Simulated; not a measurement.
Compare A (`OC([SiH3])O[SiH3]`) with its isomer B (`C[SiH](O)[SiH2]O`).

Gas-phase electronic energies from the program, PBE0-D4/def2-TZVP geometries. CBS: MP2 limit from def2 TZ/QZ plus the TZ coupled-cluster correction, frozen cores. Functionals use def2-TZVPP. B3LYP here is the variant with VWN-RPA as its local correlation; programs differ in this. Each species was taken in one conformer, which may not be the lowest.

Task: Which isomer does CCSD(T)/CBS put lower? Give the gap. (Estimate.)

Result: The calculation gave: B, by 60.5 kcal/mol.

Task: Give E(B) − E(A) in kcal/mol with B3LYP-D4, CCSD(T)/def2-TZVPP, PBE0-D4, B2PLYP, r2SCAN-D4, CCSD/def2-TZVPP, PBE-D4. (Best estimate.)

Result: Computed: B3LYP-D4 -58.0, CCSD(T)/def2-TZVPP -58.4, PBE0-D4 -60.2, B2PLYP -58.9, r2SCAN-D4 -60.2, CCSD/def2-TZVPP -58.7, PBE-D4 -58.8. None reverses the order clearly.

Largest T1 diagnostic: 0.013.

From PBE to PBE0 (25 % exact exchange), in def2-TZVPP and without D4, E(B) − E(A) moves by −1.4 kcal/mol. In def2-TZVPP, CCSD(T) changes the Hartree–Fock value by −1.9 kcal/mol (the triples alone add +0.3 kcal/mol) and MP2 changes it by −4.4 kcal/mol.

Wall-clock times of runs on species here (13 atoms): PBE-D4/def2-TZVPP single point (2 runs), 3 to 3.4 s each; CCSD(T)/def2-TZVPP single point (2 runs), 4.4 to 5.6 min each. They ran on 4 threads of Arm Neoverse V1 or Arm Neoverse V2. The hosts were shared, and the program was a development build.
